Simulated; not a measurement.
Gas-phase electronic energies from the program, PBE0-D4/def2-TZVP geometries. CBS: MP2 limit from def2 TZ/QZ plus the TZ coupled-cluster correction, frozen cores. Functionals use def2-TZVPP. For Ga outer-core shells are correlated without core-valence functions, which leaves a few kJ/mol of doubt a bond. Scalar relativity is left out up to krypton. Each species was taken in one conformer, which may not be the lowest.

Consider the ligand exchange at a B–C bond: `BCC(=N)N` + `[SiH3][GaH][SH]` → `B[S][GaH][SiH3]` + `CC(=N)N`.

| level | ΔE (kcal/mol) |
| --- | --- |
| PBE0-D4 | -19.4 |
| CCSD/def2-TZVPP | -18.9 |
| HF/def2-QZVPP | -17.4 |
| CCSD/CBS(def2) | -18.7 |

(1) What does CCSD(T)/CBS give? (An estimate is asked.)

Largest T1 diagnostic among the species: 0.014.

Answers

(1) The program gave: -19.3 kcal/mol. The listed levels differ from it by -0.1, 0.4, 1.9, 0.6 kcal/mol.

In def2-TZVPP, CCSD(T) changes the Hartree–Fock value by −2.0 kcal/mol (the triples alone add −0.7 kcal/mol) and MP2 changes it by −2.8 kcal/mol.

CCSD(T)/CBS has its own doubt, a few kJ/mol and more with outer-core shells, so smaller differences from it don't rank the levels.

Wall times of runs on species here: PBE0-D4/def2-TZVP vibrational analysis (3 runs), 69 s to 2.4 min each. They ran on 2 threads of various AMD EPYC, Arm Neoverse and Intel Xeon processors, plus one NVIDIA H100 GPU for one of the runs. Shared hosts and GPUs; development build.
